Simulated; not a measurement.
Program: an electronic-structure code. Geometries: PBE0-D4/def2-TZVP. ΔE: electronic, gas phase. CCSD(T)/CBS adds triple-zeta CCSD(T) − MP2 to the extrapolated MP2 energy (def2 sets, frozen cores). This one scheme is used for every species. DFT in def2-TZVPP. B3LYP here is the variant with VWN-RPA as its local correlation; programs differ in this. Open shells (•) are unrestricted, without spin–orbit coupling. Elements past krypton have def2 core potentials. For Sn outer-core shells are correlated without core-valence functions, which leaves a few kJ/mol of doubt a bond. One conformer a species, not always the lowest.

Reaction (hydrogen abstraction from the Sn–H bond): `C=[CH][SnH2][Cl]` + `[SiH3]`• → `C=[CH][SnH][Cl]`• + SiH₄

`C=[CH][SnH2][Cl]`:

Cartesian coordinates in Å:
```
C 1.498 -0.731 -0.306
C 0.657 0.276 -0.506
Sn -1.307 0.248 0.271
Cl -1.480 2.034 1.774
H 2.509 -0.720 -0.706
H 1.226 -1.613 0.268
H 0.980 1.140 -1.081
H -2.522 0.540 -0.887
H -1.562 -1.175 1.173
```

`[SiH3]`•:

Cartesian coordinates in Å:
```
Si 0.301 0.040 0.148
H -0.044 1.321 -0.521
H -0.682 -0.295 1.211
H 0.426 -1.066 -0.837
```

`C=[CH][SnH][Cl]`•:

Cartesian coordinates in Å:
```
C 1.273 0.530 0.026
C 0.531 -0.459 -0.456
Sn -1.599 -0.383 -0.437
Cl -2.082 1.473 0.926
H 2.359 0.485 0.009
H 0.833 1.419 0.470
H 1.000 -1.329 -0.909
H -2.315 -1.735 0.370
```

SiH₄:

Cartesian coordinates in Å:
```
Si 0.000 0.000 0.000
H -0.967 1.106 0.216
H 1.316 0.563 -0.392
H -0.499 -0.890 -1.078
H 0.149 -0.779 1.255
```

**Question.** Is it downhill or uphill in electronic energy at CCSD(T)/CBS, and by how much? (Estimate.)

**Answer.** Computed: Downhill: ΔE = -18.0 kcal/mol.

**Question.** What do these levels give: B3LYP-D4, PBE0, B3LYP, CAM-B3LYP, HF/def2-SVP, HF/def2-QZVPP? (An estimate is asked.)

**Answer.** The program gave: B3LYP-D4 -21.0, PBE0 -18.4, B3LYP -20.8, CAM-B3LYP -19.3, HF/def2-SVP -16.7, HF/def2-QZVPP -16.7 kcal/mol.

Largest T1 diagnostic among the species: 0.019.

From BLYP to BHLYP (50 % exact exchange), in def2-TZVPP and without D4, ΔE moves by +2.3 kcal/mol. Leaving LDA and LC-ωPBE aside and taking each functional with its dispersion term where it has one, the values, not all of them listed here, spread over 4.8 kcal/mol, from BLYP-D4 to B97M-V.

Wall times of runs on species here (4 to 9 atoms): BLYP-D4/def2-TZVPP single point (4 runs), 0.5 to 2.7 s each on 2 to 4 threads; LC-wPBE/def2-TZVPP single point (3 runs), 1.1 to 3.8 s each on 2 to 4 threads; CCSD(T)/def2-SVP single point (4 runs), 0.15 to 11 s each on 2 to 4 threads; CCSD(T)/def2-QZVPP single point (2 runs), 12 to 18 s each on 2 threads; MP2/def2-QZVPP single point (2 runs), 11 to 29 s each on 4 threads; PBE0-D4/def2-TZVP vibrational analysis (4 runs), 9 to 96 s each on 2 to 4 threads. They ran on various AMD EPYC, Arm Neoverse and Intel Xeon processors (where recorded). Some hosts were shared, so the times are rough. The program was a development build.
